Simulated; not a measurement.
The same group exchange along the group F, Cl, Br.

Computed with an electronic-structure code on PBE0-D4/def2-TZVP structures; ΔE is electronic, products minus reactants. CCSD(T)/CBS adds triple-zeta CCSD(T) − MP2 to the extrapolated MP2 energy (def2 sets, frozen cores). Functionals use def2-TZVPP. For Br outer-core shells are correlated without core-valence functions, which leaves a few kJ/mol of doubt a bond. Scalar relativity is left out up to krypton. Close contacts that the SMILES don't draw, and that count in the energies: Cl···B 2.13 Å in `BC(C)Cl`; Br···B 2.28 Å in `BC(C)Br`.

```
                                   reaction  CCSD(T)/CBS(def2) (eV)
  `BC(C)F` + `C=C=C=C` → `BC=C=C=C` + `CCF`                   -0.45
`BC(C)Cl` + `C=C=C=C` → `BC=C=C=C` + `CCCl`                   -0.24
`BC(C)Br` + `C=C=C=C` → `BC=C=C=C` + `CCBr`                       ?
```

**Question.** Fill in the missing values. (An estimate is asked.)

**Answer.** Computed: `BC(C)Br` + `C=C=C=C` → `BC=C=C=C` + `CCBr`: -0.11 eV.

Largest T1 diagnostic: 0.014, for `C=C=C=C`.

Wall times of runs on species here (8 to 10 atoms): PBE0-D4/def2-TZVPP single point (8 runs), 1.6 to 6 s each on 2 to 4 threads; PBE0-D4/def2-TZVP vibrational analysis (7 runs), 30 s to 4.3 min each on 2 threads. They ran on various Arm Neoverse processors (where recorded). Some hosts were shared, and the program was a development build.
